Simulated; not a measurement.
Geometry (Å), basis def2-TZVP:
```xyz
2

Zn    -0.45621    -0.44035    -0.64901
F      0.44111     0.45709     0.63320
```

Output of a run of the program:

```
WARN dft: RAYON_NUM_THREADS=1 ignored (pool sized by the plan → 1); use --threads N
Functional definition: B3LYP
integrals: 0.02 GiB planned
681 factors; their error is unknown
mean field: 0.28 GiB planned
mean field evaluation 1: about -51135.0655 eV, gradient 3.7e1 eV
mean field evaluation 2: about -51070.8888 eV, gradient 1.4e2 eV
mean field evaluation 4: about -51138.7348 eV, gradient 1.3e1 eV
mean field evaluation 8: about -51139.1159 eV, gradient 7.2e-2 eV
mean field evaluation 16: about -51139.1159 eV, gradient 6.4e-6 eV
mean field -51139.11588596 eV, -1879.3278454712 hartree, gradient 6.4e-6 eV, S^2 0.751726; 0 other end points of the search recorded, 0 dependent functions left out
the calculation of the forces begins
reference -51139.11606028 eV, -1879.3278518774 hartree; 20, 19 occupied and 59, 60 virtual orbitals, 681 factors
relax step   1: F+E_penalty+E_count = -51139.13820014 eV  Δ(F+E_penalty+E_count) = +0.000e0 eV  max|allowed force component| = 1.151e-2 eV/Å  Δτ_max = 0.0000 Å  (29 SCF iters, accepted)
these checks for a lower state are left out or cut short: starts, cluster_reference, orbital_swaps, neighbouring_geometries, increment
integrals: 0.02 GiB planned
681 factors; their error is unknown
mean field: 0.28 GiB planned
mean field -51139.11589172 eV, -1879.3278456831 hartree, gradient 2.1e-5 eV, S^2 0.751724; 0 other end points of the search recorded, 0 dependent functions left out
the calculation of the forces begins
reference -51139.11606605 eV, -1879.3278520895 hartree; 20, 19 occupied and 59, 60 virtual orbitals, 681 factors
relax step   2: F+E_penalty+E_count = -51139.13820496 eV  Δ(F+E_penalty+E_count) = -4.826e-6 eV  max|allowed force component| = 6.720e-3 eV/Å  Δτ_max = 0.0002 Å  (21 SCF iters, accepted)
these checks for a lower state are left out or cut short: starts, cluster_reference, orbital_swaps, neighbouring_geometries, increment
integrals: 0.02 GiB planned
681 factors; their error is unknown
mean field: 0.28 GiB planned
mean field -51139.11589552 eV, -1879.3278458228 hartree, gradient 2.9e-5 eV, S^2 0.751722; 0 other end points of the search recorded, 0 dependent functions left out
the calculation of the forces begins
reference -51139.11606986 eV, -1879.3278522295 hartree; 20, 19 occupied and 59, 60 virtual orbitals, 681 factors
relax step   3: F+E_penalty+E_count = -51139.13820746 eV  Δ(F+E_penalty+E_count) = -2.493e-6 eV  max|allowed force component| = 1.202e-5 eV/Å  Δτ_max = 0.0003 Å  (21 SCF iters, accepted)
integrals: 0.02 GiB planned
681 factors; their error is unknown
mean field: 0.28 GiB planned
mean field evaluation 32: about -51138.7305 eV, gradient 1.4e1 eV
mean field -51139.11589552 eV, -1879.3278458228 hartree, gradient 2.9e-5 eV, S^2 0.751722; 1 other end points of the search recorded, 0 dependent functions left out
the calculation of the forces begins
reference -51139.11606986 eV, -1879.3278522295 hartree; 20, 19 occupied and 59, 60 virtual orbitals, 681 factors
Total energy: -51139.13838179 eV, -1879.3286721779 hartree
Atom 0 at    -0.455983    -0.440128    -0.648684 Å, force    -0.000008    -0.000008    -0.000012 eV/Å
Atom 1 at     0.440884     0.456866     0.632883 Å, force     0.000008     0.000008     0.000012 eV/Å
Dipole moment:    -0.324812    -0.324858    -0.464136 e Å
```

Q: Write an input that produces this run.

A: One answer among several that fit: 
Input:
```yaml
crystal:
  periodic: [false, false, false]
  atoms:
    - {symbol: Zn, position_ang: [-0.45620748, -0.44035274, -0.64900502]}
    - {symbol: F, position_ang: [0.44110906, 0.45709122, 0.63320485]}
basis:
  gaussian:
    orbitals: def2-TZVP
hamiltonian:
  xc: b3lyp
  dispersion: d3bj
magnetization: {spin_polarized: true, initial_magnetization: 1}
relax: {f_tol: 0.002, max_steps: 150}
```
